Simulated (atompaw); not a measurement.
technetium PAW (atompaw): all-electron and pseudo phase curves

| Quantity | Value |
| --- | --- |
| Element | technetium |
| Generator | atompaw 4.2.0.5 |
| Type | PAW |
| Functional | PBE |
| Relativity | scalar-relativistic |
| Frozen core | [Ar] 3d10 4s2 |
| Valence charge | 13 |
| Reference configuration | 4p6 4d5 5s0 5p0 (charge +2) |
| Partial waves | 5s (bound, empty): rc 2.55 bohr; 5s channel at -1.05 Ry: rc 2.55 bohr; 4p (bound): rc 2.05 bohr; 5p (bound, empty): rc 2.55 bohr; 4d (bound): rc 1.80 bohr; 4d channel at -1.15 Ry: rc 1.80 bohr |
| Local potential | troulliermartins scheme with l = 3 at -0.5 Ry, radius 1.65 bohr |
| Core correction | smooth core density matched at 2.50 bohr |
| Augmentation charge | besselshape compensation charge, radius 2.25 bohr; PAW radius 2.55 bohr; waves and projectors: custom rrkj gramschmidtortho |

The phase is arctan(r·u′/u) with u = r·R(r), unwrapped; energies in Ry, scanned from -7 to 5 Ry. A pole is an energy at which the radial function vanishes at the test radius. The pseudo phase is shifted by a multiple of π to meet the all-electron one at the reference energy, and phase errors are pseudo minus all-electron; the curves can meet again beyond the range given. Levels narrower than the energy grid can be missing from the lists of poles.

| channel | radius (bohr) | reference energy (Ry) | poles, all-electron | poles, pseudo | unbroken range about the reference energy with phases within 0.05 rad | phase error 1 Ry above the reference energy (rad) |
| --- | --- | --- | --- | --- | --- | --- |
| s | 2.56 | -1.35 | -6.56, 1.34 | 1.24, 3.08 | -6.4 to 2.0 | -0.000 |
| p | 2.56 | -0.96 | -4.45, 2.62 | -4.45, 1.42 | below -0.2 | -0.061 |
| d | 2.56 | -1.65 | -1.25, 4.94 | -1.25, 4.81 | the whole range | -0.000 |

Note: ghost state, extra bound levels that the all-electron valence spectrum of the same l lacks: s at -415.4 eV. A true bound ghost makes a file unfit for plane-wave use.

Phases in the d channel:

```
E (Ry)  all-electron  pseudo
 -7.00         1.408   1.408
 -6.52         1.400   1.400
 -6.04         1.392   1.392
 -5.56         1.381   1.381
 -5.08         1.369   1.369
 -4.60         1.354   1.354
 -4.12         1.334   1.334
 -3.64         1.307   1.307
 -3.16         1.264   1.264
 -2.68         1.185   1.185
 -2.20         0.942   0.941
 -1.72        -0.890  -0.890
 -1.24        -1.578  -1.578
 -0.76        -1.727  -1.727
 -0.28        -1.827  -1.827
  0.20        -1.943  -1.943
  0.68        -2.138  -2.139
  1.16        -2.597  -2.603
  1.64        -3.557  -3.569
  2.12        -4.173  -4.182
  2.60        -4.412  -4.419
  3.08        -4.529  -4.535
  3.56        -4.600  -4.605
  4.04        -4.648  -4.654
  4.52        -4.685  -4.692
  5.00        -4.716  -4.725
```

Cost: the atompaw run behind this needed 2 s of wall time on one thread (processor not recorded).
